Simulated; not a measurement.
`C[O][Y]([NH2])[NH2]` and `[NH2][Y]([NH2])[NH2]` differ in one atom or group.

PBE0-D4/def2-TZVP geometries, multiplicity 1. Each molecule was computed in one conformer, which needn't be the lowest.

Elements past krypton have def2 core potentials.

| property | `C[O][Y]([NH2])[NH2]` |
| --- | --- |
| LUMO energy (B3LYP/def2-TZVPP) / eV | -1.55 |
| HOMO–LUMO gap (PBE/def2-TZVPP) / eV | 3.13 |
| LUMO energy (PBE0/def2-TZVPP) / eV | -1.23 |
| HOMO–LUMO gap (B3LYP/def2-TZVPP) / eV | 4.62 |
| LUMO energy (PBE/def2-TZVPP) / eV | -1.96 |
| HOMO energy (ωB97M-V/def2-TZVPP) / eV | -8.78 |

(1) What does the change do to each property? (Estimate.)

Results:

(1) The calculation gave: 
| property | `[NH2][Y]([NH2])[NH2]` | shift |
| --- | --- | --- |
| LUMO energy (B3LYP/def2-TZVPP) / eV | -1.45 | 0.10 |
| HOMO–LUMO gap (PBE/def2-TZVPP) / eV | 3.16 | 0.03 |
| LUMO energy (PBE0/def2-TZVPP) / eV | -1.13 | 0.10 |
| HOMO–LUMO gap (B3LYP/def2-TZVPP) / eV | 4.64 | 0.02 |
| LUMO energy (PBE/def2-TZVPP) / eV | -1.85 | 0.11 |
| HOMO energy (ωB97M-V/def2-TZVPP) / eV | -8.69 | 0.09 |

B3LYP here is the variant with VWN-RPA as its local correlation; programs differ in this.

Positive LUMOs are unbound, so they and the gaps depend on the basis.

Wall-clock times of runs on species here (10 to 12 atoms): PBE0-D4/def2-TZVPP single point (2 runs), 2.1 to 8.5 s each; PBE0-D4/def2-TZVP vibrational analysis (2 runs), 96 s to 7 min each. They ran on 4 threads of AMD EPYC or Arm Neoverse V1. The hosts were shared, and the program was a development build.
